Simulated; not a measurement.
Gas-phase electronic energies from the program, PBE0-D4/def2-TZVP geometries. CBS: MP2 limit from def2 TZ/QZ plus the TZ coupled-cluster correction, frozen cores. Functionals use def2-TZVPP. HSE06 is defined as in plane-wave codes. Each species was taken in one conformer, which may not be the lowest.

Reaction (isomerisation): `B[SiH](F)OC` → `FCOB[SiH3]`

```json
{"level": "LDA (SPW92)", "ΔE (eV)": "1.03"}
{"level": "BLYP-D4", "ΔE (eV)": "1.33"}
{"level": "ωB97M-V", "ΔE (eV)": "1.41"}
{"level": "B2PLYP", "ΔE (eV)": "1.49"}
{"level": "HSE06", "ΔE (eV)": "1.29"}
{"level": "BHLYP", "ΔE (eV)": "1.54"}
{"level": "LC-ωPBE", "ΔE (eV)": "1.40"}
{"level": "HF/def2-SVP", "ΔE (eV)": "1.20"}
```

What does CCSD(T)/CBS give? (Best estimate.)

The program gave: +1.53 eV. The listed levels differ from it by -0.50, -0.20, -0.12, -0.04, -0.24, 0.01, -0.13, -0.33 eV.

Largest T1 diagnostic among the species: 0.014.

From BLYP to BHLYP (50 % exact exchange), in def2-TZVPP and without D4, ΔE moves by +0.20 eV. At CCSD(T), def2-SVP lies −0.63 eV from the extrapolated value and def2-TZVPP −0.09 eV.

CCSD(T)/CBS has its own doubt, a few kJ/mol and more with outer-core shells, so smaller differences from it don't rank the levels.

Wall-clock times of runs on species here (11 atoms): BLYP-D4/def2-TZVPP single point (2 runs), 1.7 to 1.9 s each; PBE0-D4/def2-TZVP vibrational analysis (2 runs), 2 to 2.7 min each. They ran on 4 threads of virtual AMD Turin (where recorded). Some hosts were shared, so the times are rough. The program was a development build.
